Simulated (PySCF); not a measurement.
Predicted microwave data (CAM-B3LYP/def2-SVPD in PySCF (dipole) on a GFN2-xTB geometry, gas phase) for one isomer of C5H5NO:

| Quantity | Value |
| --- | --- |
| Rotational constants | A = 8274, B = 2090, C = 1694 MHz |
| Dipole components | \|μa\| = 0.40 D, \|μb\| = 0.81 D, \|μc\| = 0.74 D |
| Inertial defect | -4.60 u·Å² |
| κ | -0.88 |

Question: Which structure is it? (One computed conformer of each.)
A. `[OH:1][c:2]1[cH:3][cH:4][cH:5][n:6][cH:7]1` with H–O1–C2–C3 180°
B. `[CH2:1]=[C:2]=[C:3]=[CH:4][C:5]([NH2:6])=[O:7]` with C3–C4–C5–N6 0°
C. `[OH:1][c:2]1[cH:3][cH:4][cH:5][cH:6][n:7]1` with H–O1–C2–C3 180°
D. `[CH2:1]=[N:2][c:3]1[cH:4][cH:5][o:6][cH:7]1` with C1–N2–C3–C4 -149°
E. pyridine-N-oxide (`[O-][n+]1ccccc1`)

Answer: D. It is C=Nc1ccoc1, an asymmetric top, point group C1. The candidates at the same level (rigid rotor, commonest isotopes):

| SMILES | A (MHz) | B (MHz) | C (MHz) | μa (D) | μb (D) | μc (D) | Δ (u·Å²) | point group | rotor |
| --- | --- | --- | --- | --- | --- | --- | --- | --- | --- |
| C=C=C=CC(N)=O | 9358 | 1284 | 1129 | 4.26 | 2.17 | 0.00 | 0.00 | Cs | near-prolate asymmetric top |
| Oc1cccnc1 | 5906 | 2713 | 1859 | 1.03 | 0.65 | 0.00 | 0.00 | Cs | asymmetric top |
| C=Nc1ccoc1 | 8274 | 2090 | 1694 | 0.40 | 0.81 | 0.74 | -4.60 | C1 | asymmetric top |
| [O-][n+]1ccccc1 | 6009 | 2846 | 1931 | 4.43 | 0.00 | 0.00 | 0.00 | C2v | asymmetric top |
| Oc1ccccn1 | 5904 | 2791 | 1895 | 1.29 | 0.46 | 0.00 | 0.00 | Cs | asymmetric top |

`Oc1ccccn1` has B 34 % too high; `[O-][n+]1ccccc1` has B 36 % too high; `C=C=C=CC(N)=O` has B 39 % too low; `Oc1cccnc1` has B 30 % too high. No structure here is proved a minimum.

Run times: 5 timed runs behind this (TDDFT CAM-B3LYP/def2-SVPD; inputs of 12 atoms) took 27 to 36 s of wall time each (median 30 s), on one thread (processor not recorded).
